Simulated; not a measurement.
Values are calculated unless marked as measured or tabulated.
The americium ion Am4+, 91 electrons, occupied as [Rn] 5f3 7p2 (not the ground configuration).

Code: a radial shooting solver on a logarithmic mesh with Libxc functionals. Model: scalar-relativistic Kohn-Sham, RPBE, spin-polarised, spherical densities, finite nucleus; open shells are filled with parallel spins first (spin-orbit coupling, left out, can overturn this in heavy ions); Fermi nuclear charge, rms radius 5.9048 fm.

Energy parts (Ry):
total: -60724.3937
kinetic: 72309.6086
electron-nucleus: -154118.0209
Hartree: 22080.8097
exchange-correlation: -996.7911

Orbitals (lengths in bohr, moments of r in powers of bohr; r(max) is where P^2 peaks):
| orbital | occ. | eigenvalue (Ry) | r(max) | <r> |
|---|---|---|---|---|
| 1s up | 1 | -9221.673 | 0.007663 | 0.01301 |
| 1s down | 1 | -9221.671 | 0.007663 | 0.01301 |
| 2s up | 1 | -1749.738 | 0.04596 | 0.05460 |
| 2s down | 1 | -1749.736 | 0.04596 | 0.05460 |
| 2p up | 3 | -1438.671 | 0.03962 | 0.05132 |
| 2p down | 3 | -1438.669 | 0.03962 | 0.05132 |
| 3s up | 1 | -450.0116 | 0.1303 | 0.1409 |
| 3s down | 1 | -449.9799 | 0.1303 | 0.1409 |
| 3p up | 3 | -364.2823 | 0.1339 | 0.1459 |
| 3p down | 3 | -364.2488 | 0.1339 | 0.1459 |
| 3d up | 5 | -293.3127 | 0.1096 | 0.1329 |
| 3d down | 5 | -293.2865 | 0.1096 | 0.1329 |
| 4s up | 1 | -120.3448 | 0.2896 | 0.3040 |
| 4s down | 1 | -120.3240 | 0.2896 | 0.3040 |
| 4p up | 3 | -92.35347 | 0.3110 | 0.3288 |
| 4p down | 3 | -92.33608 | 0.3110 | 0.3288 |
| 4d up | 5 | -65.37857 | 0.3137 | 0.3405 |
| 4d down | 5 | -65.35917 | 0.3138 | 0.3404 |
| 4f up | 7 | -37.27122 | 0.2707 | 0.3336 |
| 4f down | 7 | -37.24035 | 0.2708 | 0.3336 |
| 5s up | 1 | -30.73858 | 0.5967 | 0.6254 |
| 5s down | 1 | -30.63645 | 0.5962 | 0.6244 |
| 5p up | 3 | -21.91621 | 0.6638 | 0.7036 |
| 5p down | 3 | -21.78376 | 0.6629 | 0.7023 |
| 5d up | 5 | -12.89770 | 0.7435 | 0.8130 |
| 5d down | 5 | -12.73699 | 0.7420 | 0.8115 |
| 6s up | 1 | -7.87317 | 1.231 | 1.309 |
| 6s down | 1 | -7.71868 | 1.234 | 1.316 |
| 6p up | 3 | -5.47336 | 1.436 | 1.550 |
| 6p down | 3 | -5.35699 | 1.444 | 1.560 |
| 5f up | 3 | -4.52550 | 0.9132 | 1.103 |
| 5f down | 0 | -4.35653 | 0.9108 | 1.109 |
| 6d up | 0 | -3.12144 | 1.820 | 2.051 |
| 6d down | 0 | -3.03936 | 1.827 | 2.048 |
| 7s up | 0 | -2.79957 | 2.646 | 2.761 |
| 7s down | 0 | -2.69530 | 2.629 | 2.720 |
| 7p up | 2 | -2.17210 | 3.137 | 3.255 |
| 7p down | 0 | -2.03429 | 3.079 | 3.191 |

The highest occupied level is 7p up at -29.553 eV. The configuration is held as typed, so some empty levels lie below it. The density falls to 0.001 e/bohr^3 at r = 4.61 bohr. The spin density at the nucleus is -6.97 e/bohr^3 (1s -1.11, 2s -1.00, 3s -11.06, 4s 11.43, 5s -43.46, 6s 38.22).

Run time: the calculation behind this took 0.37 s (wall time) on one thread (processor not recorded).
